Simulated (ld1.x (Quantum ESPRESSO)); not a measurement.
## Pseudopotential generation for oxygen: PAW, PBE, non-relativistic.

```json
{
 "Element": "O",
 "Generator": "ld1.x (Quantum ESPRESSO) 7.5",
 "Type": "PAW",
 "Functional": "PBE",
 "Relativity": "non-relativistic",
 "Frozen core": "[He]",
 "Valence charge": "6",
 "Reference configuration": "2s1.75 2p4.25",
 "Partial waves": "2s (bound): rcut 0.55, rcutus 0.70 bohr; 2s channel at -1.25 Ry: rcut 0.55, rcutus 0.70 bohr; 2p (bound): rcut 1.42, rcutus 1.50 bohr; 2p channel at 0.05 Ry: rcut 1.42, rcutus 1.50 bohr; 3d channel at 0.45 Ry: rcut 1.90, rcutus 2.15 bohr",
 "Local potential": "all-electron potential smoothed inside 1.50 bohr (lloc = -1)",
 "Core correction": "a·sin(br)/r model core inside 0.65 bohr",
 "Augmentation charge": "GAUSS, radius 0.60 bohr"
}
```

All-electron outer shells of the reference configuration (PBE, non-relativistic, ld1.x):

```json
{"shell": "2s", "level (eV)": "-24.03", "outermost node (bohr)": "0.28", "outermost maximum (bohr)": "0.87"}
{"shell": "2p", "level (eV)": "-9.14", "outermost node (bohr)": "–", "outermost maximum (bohr)": "0.82"}
```

Problem. Does the generator finish with these settings?

Solution. Yes, a potential is produced and its reference levels are reproduced.

Problem. Estimate the cutoffs (Ry, on a coarse ladder) from which the occupation-weighted sum of valence levels, in a spherical-Bessel basis at the reference potential, stays within 10 and 1 mRy of its value at 400 Ry.

Solution. 70 Ry and 90 Ry.

Problem. What does a ghost test show?

Solution. No extra level below or beside the all-electron valence levels (s, p, d, f tested).

Problem. Is the overlap operator S = 1 + Σ q|β⟩⟨β| positive definite (Bessel basis up to 400 Ry)?

Solution. Yes: its lowest eigenvalue is 0.46 (s channel).

Problem. Which valence shell sets the plane-wave cutoff?

Solution. 2s: its level needs 90 Ry to come within 1 mRy, against 35 Ry for 2p.

Problem. Tests: 2s2 2p4; 2s2 2p3; 2s2 2p2; 2s1 2p4; 2s2 2p1; 2s0 2p6; 2s2 2p3.5. Which has the largest error in its energy relative to the reference configuration, and how large is it?

Solution. 2s1 2p4, with +5.8 meV (all-electron minus pseudo) on +27.89 eV.

Run time: the calculation behind this took 0.94 s (wall time) on one thread (processor not recorded).
